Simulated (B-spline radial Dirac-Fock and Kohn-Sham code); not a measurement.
Level of theory: relativistic Hartree-Fock (Dirac-Fock) wave functions, averaged over the configuration; a B-spline atomic structure program.

**Question.** This computed X-ray form factor belongs to an atom or ion in its tabulated ground configuration. Which?

| sin θ/λ (Å⁻¹) | f₀ |
| --- | --- |
| 0.1 | 70.562 |
| 0.35 | 65.966 |
| 0.7 | 54.418 |
| 0.8 | 50.853 |
| 1.1 | 41.114 |
| 1.6 | 29.517 |
| 1.8 | 26.176 |
| 3.5 | 13.080 |
| 4 | 11.623 |

**Answer.** Mt³⁸⁺, with 71 electrons in [Xe] 4f14 5d3. f₀ tends to the number of electrons as s goes to zero, which the first rows give only roughly, and the rate of fall reflects the nuclear charge, 109.
